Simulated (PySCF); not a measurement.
How good is the calculation?

Mapped SMILES: `[CH3:1][C:2](=[O:3])[c:4]1[cH:5][cH:6][o:7][cH:8]1`. Hydrogens are named by the atom that carries them.

Published estimates (parent shift plus substituent increments) and measurements: δ ¹H H(C8) 7.84; H(C6) 7.26; H(C5) 6.66 ppm (estimated from measurements, as parent shift plus tabulated substituent increment; solution, not stated per compound (mostly CDCl3 or CCl4); Pretsch, Buehlmann, Badertscher, Structure Determination of Organic Compounds, 4th ed. (2009)).

[PySCF: geometry from PBE0-D3(BJ)/def2-SVP; σ from GIAO-B3LYP/pcSseg-1; averaged over atoms made equivalent by symmetry, fast rotation or ring inversion; single conformer; no solvent; no relativistic terms]

Q: Set the calculated values beside the experiment.

A: 
Reference values: estimated from measurements, as parent shift plus tabulated substituent increment (solution, not stated per compound (mostly CDCl3 or CCl4); Pretsch, Buehlmann, Badertscher, Structure Determination of Organic Compounds, 4th ed. (2009)).
```tsv
atoms	quantity	reference	computed
H(C8)	δ ¹H	7.84	8.03
H(C6)	δ ¹H	7.26	7.24
H(C5)	δ ¹H	6.66	6.58
```

Computed shifts are σ(ref) − σ with the named reference compound (TMS for H and C) calculated as an isolated molecule at the same level.

Q: How far are the unscaled ¹H shifts from the references?

A: Mean signed difference +0.03 ppm, mean absolute 0.10 ppm over 3 comparisons; the largest is +0.19 ppm at H(C8) (hydrogen on an aromatic CH next to the ring oxygen).

Time and hardware: the B3LYP/pcSseg-1 NMR shielding run behind this (14 atoms in its input) took 18 s of wall time on one thread (processor not recorded).
